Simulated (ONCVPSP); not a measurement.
# Before and after: ONCV potential for polonium (Po)

polonium (Po), optimised norm-conserving Vanderbilt (ONCV), made with ONCVPSP 4.0.1 (PBEsol, fully relativistic). Core [Xe] 4f14 5d10, reference 6s1 6p5. Waves: 6s: rc 1.65 bohr, ncon 3, nbas 6, qcut 3.4 1/bohr, 1 projector; 6p: rc 2.45 bohr, ncon 4, nbas 7, qcut 4 1/bohr, 2 projectors, debl 2.7 Ha. Local part: polynomial inside 1.60 bohr (lpopt 5, dvloc0 0 Ha). Core correction: polynomial model core, fcfact 0.45.

Open shells are filled in proportion to 2j + 1.

Change: scalar-relativistic.

Cutoffs: the cutoffs (Ha) at which the residual kinetic energy of the hardest occupied pseudo-wave falls to 1 and 0.1 mHa per electron; they do not see the model core or the augmentation charge, which bear on the density cutoff. Errors are all-electron minus pseudo energies relative to the spin-unpolarised reference configuration.

Task: Predict the effect on cutoff, ghosts and configuration errors.

Result: The potential gets neither clearly harder nor softer (14 Ha and 28 Ha → 14 Ha and 28 Ha); both files keep a bound ghost (s); of the 4 tests that both files solve, the error grows in 3 and shrinks in 0 by more than 15 % and 0.3 meV (median size 23.1 → 29.7 meV).

```csv
quantity,base,changed
"cutoff, loose",14 Ha,14 Ha
"cutoff, tight",28 Ha,28 Ha
loose cutoff by channel,"s 14 Ha, p 6.6 Ha","s 14 Ha, p 6.4 Ha"
bound ghosts,s,s
GHOST(+) flags under 300 eV,"p3/2 at 69.7 eV, p1/2 at 94.6 eV",p at 78.0 eV
"error for 6s2 6p4, meV [ΔE -11.20 → -11.49 eV]",-23,-23
"error for 6s2 6p3, meV [ΔE -1.78 → -2.24 eV]",-12,-18
"error for 6s2 6p2, meV [ΔE 15.48 → 14.81 eV]",-24,-36
"error for 6s2 6p1, meV [ΔE 41.28 → 40.37 eV]",-102,-119
s: phases at 1.68 bohr within 0.05 rad from the reference energy up to (Ha; the scan ends near 5),2.5,2.5
"rms error of d²Exc/dni dnj with the model core, mHa",2.23,0.12
```

 A true bound ghost makes a file unfit for plane-wave use even where its test errors are small: the radial tests pick states by their node count and pass the ghost by.

The phases are scanned on a grid, which can step over a narrow ghost, so a range of agreement may be shorter than given.

Of two timed runs behind this, the shorter needed 6.2 s of wall time and the longer 8.4 s, on one thread (processor not recorded).
